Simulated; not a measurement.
Species: Rg I. Configuration: [Rn] 5f14 6d10 7s1 (a chosen configuration; the ground configuration is not known).

All-electron calculation, Dirac Kohn-Sham, PBE, spin-unpolarised, spherical densities, point nucleus. Program: a radial shooting solver on a logarithmic mesh with Libxc functionals.

Energy parts (hartree):
part                        energy
total                  -46346.5389
kinetic                 67042.9203
electron-nucleus      -129256.8657
Hartree                 16560.6722
exchange-correlation     -693.2657

Orbitals (lengths in bohr, moments of r in powers of bohr; r(max) is where P^2 peaks):
orbital,occ.,eigenvalue (hartree),r(max),small-component weight
1s1/2,2,-6914.822,0.005326,2.04e-01
2s1/2,2,-1398.794,0.03499,5.02e-02
2p1/2,2,-1353.939,0.02306,5.03e-02
2p3/2,4,-973.3529,0.03496,3.81e-02
3s1/2,2,-373.1934,0.1009,1.76e-02
3p1/2,2,-353.4293,0.09212,1.75e-02
3p3/2,4,-261.5591,0.1152,1.39e-02
3d3/2,4,-233.8992,0.08714,1.38e-02
3d5/2,6,-218.1271,0.09277,1.30e-02
4s1/2,2,-105.7391,0.2237,6.82e-03
4p1/2,2,-96.50292,0.2186,6.70e-03
4p3/2,4,-70.43791,0.2609,5.30e-03
4d3/2,4,-57.03233,0.2469,5.07e-03
4d5/2,6,-52.81116,0.2578,4.78e-03
4f5/2,6,-35.20720,0.2110,4.43e-03
4f7/2,8,-33.97079,0.2156,4.31e-03
5s1/2,2,-26.95204,0.4465,2.56e-03
5p1/2,2,-22.93760,0.4522,2.44e-03
5p3/2,4,-15.54702,0.5321,1.87e-03
5d3/2,4,-9.97369,0.5509,1.63e-03
5d5/2,6,-8.92940,0.5735,1.52e-03
5f5/2,6,-2.40226,0.6213,1.08e-03
5f7/2,8,-2.18855,0.6341,1.04e-03
6s1/2,2,-4.64020,0.8904,7.44e-04
6p1/2,2,-3.24443,0.9402,6.41e-04
6p3/2,4,-1.76719,1.140,4.21e-04
6d3/2,4,-0.29894,1.397,2.18e-04
6d5/2,6,-0.19907,1.493,1.80e-04
7s1/2,1,-0.31434,2.146,9.70e-05

The highest occupied level is 6d5/2 at -5.417 eV. Summed over all electrons, <r^2> = 78.82 bohr^2, which gives a Langevin (diamagnetic) susceptibility term of -62.4 x 10^-6 cm^3/mol. The density falls to 0.001 e/bohr^3 at r = 4.37 bohr.

Cost: the calculation behind this took 0.22 s (wall time) on one thread of Arm Neoverse V2. The host was shared, so the time is rough.
